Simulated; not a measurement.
Results of a calculation; reference values are marked as such.
Valence configurations of Bh (all share [Rn]). Level of theory: scalar-relativistic Kohn-Sham, r2SCAN, spin-unpolarised, spherical densities, finite nucleus; meta-GGA in the generalised Kohn-Sham scheme; Fermi nuclear charge, rms radius 5.97 fm (estimated from 0.836 A^(1/3) + 0.57 fm) (a radial shooting solver on a logarithmic mesh with Libxc functionals). Energies are relative to 5f14 6d5 7s2; eigenvalues in eV.

\begin{tabular}{lrrrrr}
valence & E (eV) & e(5f) & e(6d) & e(7p) & e(7s) \\ \hline
5f14 6d5 7s2 & 0.000 & -36.939 & -4.480 & - & -7.502 \\
5f14 6d6 7s1 & 3.092 & -35.607 & -3.757 & - & -6.927 \\
5f14 6d5 7s1.5 7p0.5 & 3.342 & -38.070 & -5.444 & -1.471 & -8.219 \\
5f14 6d7 & 6.309 & -34.456 & -3.135 & - & - \\
5f14 6d5 7s1 7p1 & 6.747 & -39.102 & -6.300 & -1.945 & -8.827 \\
5f14 6d5 7p2 & 13.735 & -41.003 & -7.816 & -2.755 & - \\
5f13.5 6d5 7s2 7p0.5 & 19.087 & -41.656 & -6.361 & -1.518 & -8.682 \\
5f13 6d6 7s2 & 34.869 & -42.511 & -5.380 & - & -7.734 \\
5f13 6d5 7s2 7p1 & 40.245 & -46.438 & -8.260 & -2.088 & -9.820 \\
5f12 6d7 7s2 & 74.434 & -48.124 & -6.277 & - & -7.929 \\
\end{tabular}

NIST lists [Rn] 5f14 6d5 7s2 as the ground configuration; this level of theory agrees among the configurations tried. The energies are those of spherical spin-averaged densities, not of single terms.

Cost: 10 timed runs behind this took 0.19 to 0.27 s of wall time each (median 0.26 s), on one thread (processor not recorded).
